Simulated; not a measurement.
Results of a calculation; reference values are marked as such.
Md2+, 99 electrons, occupied as [Rn] 5f12.5 7s0.5 (fractional occupations, a model configuration). Code: a radial shooting solver on a logarithmic mesh with Libxc functionals. Model: scalar-relativistic Kohn-Sham, r2SCAN, spin-polarised, spherical densities, finite nucleus; open shells are filled with parallel spins first (spin-orbit coupling, left out, can overturn this in heavy ions); meta-GGA in the generalised Kohn-Sham scheme; Fermi nuclear charge, rms radius 5.89 fm (estimated from 0.836 A^(1/3) + 0.57 fm).

X-ray form factor f0, the Fourier transform of the density (f0(0) = 99):

sin(theta)/lambda (1/angstrom),f0 (electrons)
0.05,98.004
0.1,95.248
0.15,91.267
0.2,86.620
0.25,81.745
0.3,76.950
0.4,68.268
0.5,61.091
0.6,55.223
0.8,46.212
1,39.594
1.25,33.344
1.5,28.332
2,20.620

Cost: the calculation behind this took 0.34 s of wall time on one thread (processor not recorded).
